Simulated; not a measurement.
Pm II, 60 electrons, occupied as [Xe] 4f5 6s1. Calculated with a radial shooting solver on a logarithmic mesh with Libxc functionals: Dirac Kohn-Sham, B86b exchange with PBE correlation, spin-unpolarised, spherical densities, point nucleus; open shells fill j = l - 1/2 first.

Unscreened Slater integrals over Kohn-Sham orbitals (hartree). Large and small components are both included. Empty in this configuration: 4f7/2.

| integral | value |
|---|---|
| F0(4f5/2,4f5/2) | 0.90971 |
| F2(4f5/2,4f5/2) | 0.41378 |
| F4(4f5/2,4f5/2) | 0.25620 |
| F0(4f5/2,6s1/2) | 0.29364 |
| G3(4f5/2,6s1/2) | 0.013669 |
| F0(4f5/2,5p3/2) | 0.61436 |
| F2(4f5/2,5p3/2) | 0.22183 |
| G2(4f5/2,5p3/2) | 0.13054 |
| G4(4f5/2,5p3/2) | 0.097276 |
| F0(4f5/2,5p1/2) | 0.64123 |
| G2(4f5/2,5p1/2) | 0.14656 |
| F0(4f5/2,4f7/2) | 0.90236 |
| F2(4f5/2,4f7/2) | 0.40986 |
| F4(4f5/2,4f7/2) | 0.25367 |
| G2(4f5/2,4f7/2) | 0.40917 |
| G4(4f5/2,4f7/2) | 0.25327 |
| G6(4f5/2,4f7/2) | 0.18127 |
| F0(6s1/2,6s1/2) | 0.22744 |
| F0(6s1/2,5p3/2) | 0.28138 |
| G1(6s1/2,5p3/2) | 0.023522 |
| F0(6s1/2,5p1/2) | 0.28310 |
| G1(6s1/2,5p1/2) | 0.019963 |
| F0(6s1/2,4f7/2) | 0.29326 |
| G3(6s1/2,4f7/2) | 0.014161 |
| F0(5p3/2,5p3/2) | 0.52385 |
| F2(5p3/2,5p3/2) | 0.28148 |
| F0(5p3/2,5p1/2) | 0.53791 |
| G2(5p3/2,5p1/2) | 0.28673 |
| F0(5p3/2,4f7/2) | 0.61183 |
| F2(5p3/2,4f7/2) | 0.22278 |
| G2(5p3/2,4f7/2) | 0.13282 |
| G4(5p3/2,4f7/2) | 0.098665 |
| F0(5p1/2,5p1/2) | 0.55353 |
| F0(5p1/2,4f7/2) | 0.63841 |
| G4(5p1/2,4f7/2) | 0.10974 |
| F0(4f7/2,4f7/2) | 0.89513 |
| F2(4f7/2,4f7/2) | 0.40605 |
| F4(4f7/2,4f7/2) | 0.25122 |
| F6(4f7/2,4f7/2) | 0.17977 |

The calculation behind this took 0.21 s of wall time on one thread (processor not recorded).
